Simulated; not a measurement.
All-electron atom: the einsteinium ion Es+ in [Rn] 5f11 7s1. Calculated with a radial shooting solver on a logarithmic mesh with Libxc functionals: scalar-relativistic Kohn-Sham, PBE, spin-polarised, spherical densities, point nucleus; open shells are filled with parallel spins first (spin-orbit coupling, left out, can overturn this in heavy ions); hard spherical wall at 4 bohr.

Radial electron density D(r) = 4 pi r^2 rho(r):

```
   r/bohr * D(r) (the largest magnitude, 199, reaches the edge; | marks zero)
0.0005056 |   *
0.0006744 |     *
0.0008923 |       *
  0.00119 |          *
 0.001575 |              *
   0.0021 |                    *
 0.002801 |                          *
 0.003706 |                               *
 0.004943 |                                     *
 0.006593 |                                       *
 0.008724 |                                       *
  0.01164 |                                    *
   0.0154 |                                  *
  0.02053 |                                      *
  0.02739 |                                               *
  0.03624 |                                                      *
  0.04833 |                                                  *
  0.06446 |                                           *
  0.08529 |                                                *
   0.1138 |                                                    *
   0.1505 |                                        *
   0.2007 |                                  *
   0.2677 |                                       *
   0.3543 |                          *
   0.4725 |              *
   0.6252 |             *
   0.8338 |         *
    1.112 |     *
    1.472 |  *
    1.963 | *
    2.618 |*
    3.464 *
```

D(r) has 4 maxima, at r = 0.00732, 0.0380, 0.108, 0.259 bohr, and minima at 0.0153, 0.0671, 0.187 bohr, inside which lie 1.81, 10.74, 30.22 electrons.

Time and hardware: the run behind this needed 0.28 s on one thread (processor not recorded).
